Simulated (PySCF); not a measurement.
**`C/C=C(/C)COC=O`, C6H10O2**

Geometry:
```csv
atom,x (Å),y (Å),z (Å)
C1,-1.172,1.756,0.205
C2,-1.358,0.435,-0.470
C3,-0.537,-0.608,-0.419
C4,-0.807,-1.892,-1.145
C5,0.758,-0.600,0.352
O6,1.885,-0.547,-0.548
C7,2.425,0.627,-0.782
O8,2.111,1.682,-0.310
H9,-1.802,2.507,-0.264
H10,-1.457,1.689,1.256
H11,-0.138,2.090,0.154
H12,-2.271,0.330,-1.043
H13,-1.689,-1.810,-1.773
H14,-0.959,-2.703,-0.432
H15,0.049,-2.153,-1.766
H16,0.816,0.247,1.038
H17,0.879,-1.537,0.902
H18,3.257,0.496,-1.496
```

Computed with PySCF, GIAO KT3/ANO-RCC-VDZP magnetisability, rotational g tensor and spin-rotation constants, non-relativistic, gas phase. Geometry: GFN2-xTB.

What are the magnetisability and the molar susceptibility?

Isotropic -1111 × 10⁻³⁰ J/T², or -66.9 × 10⁻⁶ cm³/mol; principal values -1213, -1076, -1045 × 10⁻³⁰ J/T², anisotropy 155 × 10⁻³⁰ J/T² (root of half the summed squared differences of the principal values). The susceptibility is in cgs units.

Split it along the inertial axes a, b, c into diamagnetic and paramagnetic parts about the centre of mass, with the quadrupole moment.


```
axis  χ (10⁻⁶ cm³/mol)  diamagnetic (10⁻⁶ cm³/mol)  paramagnetic (10⁻⁶ cm³/mol)  summed x² of all electrons (Å²)  quadrupole Θ (D Å)
   a             -65.2                      -591.4                        526.3                            161.2               -1.11
   b             -63.3                      -798.4                        735.1                            112.5               -1.37
   c             -72.2                     -1161.1                       1088.9                             27.0               +2.48
```
Anisotropies 2χaa − χbb − χcc = +5.2 and 2χbb − χaa − χcc = +10.7 × 10⁻⁶ cm³/mol. Θ is traceless in Buckingham's convention.

And the rotational g tensor?


| axis | rotational constant (GHz) | g | nuclear part | electronic part |
| --- | --- | --- | --- | --- |
| a | 2.5901 | -0.0231 | 0.6172 | -0.6404 |
| b | 1.7082 | -0.0166 | 0.5733 | -0.5899 |
| c | 1.1443 | -0.0076 | 0.5778 | -0.5854 |

Asymmetric top; isotopes 12C, 1H, 16O; no vibrational averaging.

The PySCF run behind this (18 atoms in its input) needed 1.9 min of wall time on one thread of Arm Neoverse V2, with a peak memory of 0.63 GiB. The host was shared with other jobs, which can slow a run.
